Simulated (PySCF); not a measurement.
Screening by computed properties: pick the candidate that meets the target.

Species are written as SMILES; each is one conformer at its optimised geometry, gas phase, non-relativistic unless stated; the electronic structure was computed with PySCF and density fitting.

The conformers computed, where there is a choice (atom-mapped SMILES and torsion angles):
- `[CH3:1][PH:2][C:3]([F:4])=[C:5]([F:6])[F:7]`: C1–P2–C3–F4 63°
- `[H]/[N:1]=[C:2](\[CH2:3][OH:4])[CH2:5][C:6]#[C:7][SiH3:8]`: N1–C2–C3–O4 11°, N1–C2–C5–C6 -114°, H–O4–C3–C2 63°
- `[CH2:1]=[CH:2][CH2:3][N:4]([CH3:5])[NH:6][SiH3:7]`: C1–C2–C3–N4 132°, C2–C3–N4–C5 174°, C3–N4–N6–Si7 137°
- `[Cl:1][C:2]([Cl:3])([Cl:4])[CH:5]1[SiH2:6][CH2:7][SiH2:8]1`: Cl1–C2–C5–Si6 -52°
- `[CH3:1][NH:2][N:3]([SiH3:4])[CH:5]1[CH2:6][CH2:7]1`: C1–N2–N3–Si4 -95°, N2–N3–C5–C6 -166°

The conformers of `C[Si@H](O)N[SiH](N)N` aren't listed.

(1) Wanted: static isotropic polarisability between 80 au and 90 au (CAM-B3LYP/def2-SVPD) and electronic spatial extent ⟨r²⟩ about the centre of nuclear charge below 1500 bohr² (CAM-B3LYP/def2-SVPD), at GFN2-xTB geometries. Which candidate meets both?
A. `ClC(Cl)(Cl)C1[SiH2]C[SiH2]1`
B. `CPC(F)=C(F)F`
C. `N([SiH3])N(C)CC=C`
D. `[H]/N=C(\CO)CC#C[SiH3]`
E. `N#CC1C(=C)C=1C#N`

(2) Wanted: lowest triplet excitation (Tamm–Dancoff) above 5 eV (TDA CAM-B3LYP/def2-SVPD) and dipole moment below 2.3 D (CAM-B3LYP/def2-SVPD), at GFN2-xTB geometries. Which candidate meets both?
A. `CPC(F)=C(F)F`
B. `C1CC1N([SiH3])NC`
C. `N#CC1C(=C)C=1C#N`
D. `[H]/N=C(\CO)CC#C[SiH3]`

(3) Wanted: smallest rotational constant above 1.2 GHz (GFN2-xTB) and HOMO energy above -8.8 eV (CAM-B3LYP/def2-SVPD), at GFN2-xTB geometries. Which candidate meets both?
A. `CPC(F)=C(F)F`
B. `C1CC1N([SiH3])NC`
C. `[H]/N=C(\CO)CC#C[SiH3]`
D. `N#CC1C(=C)C=1C#N`

(4) Wanted: lowest singlet excitation between 5 eV and 6.1 eV (TDDFT CAM-B3LYP/def2-SVPD) and HOMO–LUMO gap below 9.4 eV (CAM-B3LYP/def2-SVPD), at GFN2-xTB geometries. Which candidate meets both?
A. `C=CCN(C)N[SiH3]`
B. `N#CC1=C(C#N)C1=C`
C. `CPC(F)=C(F)F`
D. `C[Si@H](O)N[SiH](N)N`

## Answers

(1) E. Computed values:
```csv
species,static isotropic polarisability,electronic spatial extent ⟨r²⟩ about the centre of nuclear charge
CPC(F)=C(F)F,65.7 au,990 bohr²
N#CC1C(=C)C=1C#N,84.7 au,1045 bohr²
N([SiH3])N(C)CC=C,93.2 au,1201 bohr²
[H]/N=C(\CO)CC#C[SiH3],97.9 au,1857 bohr²
ClC(Cl)(Cl)C1[SiH2]C[SiH2]1,124.3 au,1986 bohr²
```

(2) B. Computed values:
| species | lowest triplet excitation (Tamm–Dancoff) | dipole moment |
| --- | --- | --- |
| N#CC1C(=C)C=1C#N | 2.07 eV | 2.46 D |
| CPC(F)=C(F)F | 4.22 eV | 2.13 D |
| [H]/N=C(\CO)CC#C[SiH3] | 4.60 eV | 1.53 D |
| C1CC1N([SiH3])NC | 5.78 eV | 1.83 D |

(3) B. Computed values:
```csv
species,smallest rotational constant,HOMO energy
[H]/N=C(\CO)CC#C[SiH3],0.605 GHz,-8.90 eV
N#CC1C(=C)C=1C#N,1.009 GHz,-8.75 eV
CPC(F)=C(F)F,1.115 GHz,-8.38 eV
C1CC1N([SiH3])NC,1.322 GHz,-7.51 eV
```

(4) C. Computed values:
```
             species  lowest singlet excitation  HOMO–LUMO gap
    N#CC1=C(C#N)C1=C                    3.24 eV        6.06 eV
        CPC(F)=C(F)F                    5.94 eV        9.12 eV
     C=CCN(C)N[SiH3]                    6.27 eV        9.34 eV
C[Si@H](O)N[SiH](N)N                    6.70 eV        9.50 eV
```

Cost: 7 timed runs behind this (TDDFT CAM-B3LYP/def2-SVPD; inputs of 10 to 19 atoms) took 24 to 86 s of wall time each (median 72 s), on one thread of Arm Neoverse V1 or Arm Neoverse V2 (where recorded). Some hosts were shared with other jobs.
